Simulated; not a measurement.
Es, 99 electrons, occupied as [Hg] 5f11 6p5 7s2 6f1 (not the ground configuration). All-electron calculation, Dirac Kohn-Sham, exchange-only LDA, spin-unpolarised, spherical densities, finite nucleus; open shells fill j = l - 1/2 first; Fermi nuclear charge, rms radius 5.85 fm (estimated from 0.836 A^(1/3) + 0.57 fm). Program: a radial shooting solver on a logarithmic mesh with Libxc functionals.

Radial electron density D(r) = 4 pi r^2 rho(r):

r (bohr)   D(r) (e/bohr)
0.0007405          23.72
0.0008901          29.86
0.00107            37.32
0.001286           46.26
0.001558           57.31
0.001873           69.58
0.002251           83.38
0.002728           99.05
0.003279           114.7
0.003941           129.9
0.004738           143.5
0.00574            154.3
0.0069             159.9
0.008294           160.2
0.01005            155.2
0.01208            147.4
0.01452            140.7
0.01745            140.0
0.02115            149.0
0.02542            166.2
0.03056            184.9
0.03702            194.9
0.0445             188.6
0.05349            171.3
0.0643             159.2
0.07791            166.7
0.09365            186.2
0.1126             191.2
0.1364             165.4
0.1639             132.8
0.1971             125.8
0.2369             140.3
0.287              137.8
0.345              103.8
0.4147             67.08
0.5025             51.41
0.604              49.38
0.726              43.64
0.8727             33.10
1.057              23.10
1.271              16.01
1.528              10.33
1.851              5.773
2.225              3.062
2.675              1.714
3.215              1.063
3.895             0.6216
4.682             0.3027
5.628             0.1108
6.819            0.03147
8.197            0.01642
9.853            0.02261
11.84            0.03659
14.35            0.05299
17.25            0.06174
20.73            0.05554
25.12            0.03527
30.2             0.01541
36.3            0.004372
43.63          0.0007846

D(r) has 5 maxima, at r = 0.00766, 0.0376, 0.106, 0.259, 17.7 bohr, and minima at 0.0162, 0.0664, 0.186, 8.26 bohr, inside which lie 2.11, 10.79, 30.26, 98.02 electrons.

The calculation behind this needed 0.25 s of wall time on one thread (processor not recorded).
